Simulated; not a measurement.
Program: an electronic-structure code. Geometries: PBE0-D4/def2-TZVP. ΔE: electronic, gas phase. CCSD(T)/CBS is the MP2 limit (def2-TZVPP, def2-QZVPP) plus CCSD(T) − MP2 in def2-TZVPP, frozen cores. This one scheme is used for every species. Functionals use def2-TZVPP. B3LYP here is the variant with VWN-RPA as its local correlation; programs differ in this. Each species was taken in one conformer, which may not be the lowest.

Reaction (formal exchange of groups at a B–C bond): `OBC#CO` + `NC(F)[SiH3]` → `NC(F)([SiH3])BO` + `C#CO`

```tsv
level	ΔE (kJ/mol)	difference from CCSD(T)/CBS
PBE-D4	71.5	4.6
PBE0-D4	70.5	3.6
B3LYP-D4	71.1	4.2
ωB97M-V	64.7	-2.2
r2SCAN	75.1	8.2
PBE0	74.5	7.6
SCS-MP2/def2-TZVPP	70.5	3.6
CCSD(T)/def2-TZVPP	66.7	-0.2
HF/CBS(def2)	81.1	14.2
MP2/CBS(def2)	69.4	2.5
CCSD(T)/CBS	66.9	0
```

Largest T1 diagnostic among the species: 0.015.

The D4 term adds −7.2 kJ/mol with B3LYP and −4.0 kJ/mol with PBE0; it sums over pairs of atoms, weighted by their polarisabilities, and B3LYP, whose exchange is more repulsive, gets the larger term. In def2-TZVPP, CCSD(T) changes the Hartree–Fock value by −13.8 kJ/mol (the triples alone add −0.6 kJ/mol) and MP2 changes it by −11.3 kJ/mol.

CCSD(T)/CBS has its own doubt, a few kJ/mol and more with outer-core shells, so smaller differences from it don't rank the levels.

Wall times of runs on species here (5 to 13 atoms): PBE0-D4/def2-TZVPP single point (4 runs), 0.45 to 4.2 s each on 2 to 4 threads, plus one NVIDIA H100 GPU for one of the runs; PBE0-D4/def2-TZVP vibrational analysis (3 runs), 10 s to 2.5 min each on 2 to 4 threads. They ran on various AMD EPYC and Arm Neoverse processors. The hosts and some GPUs were shared, and the program was a development build.
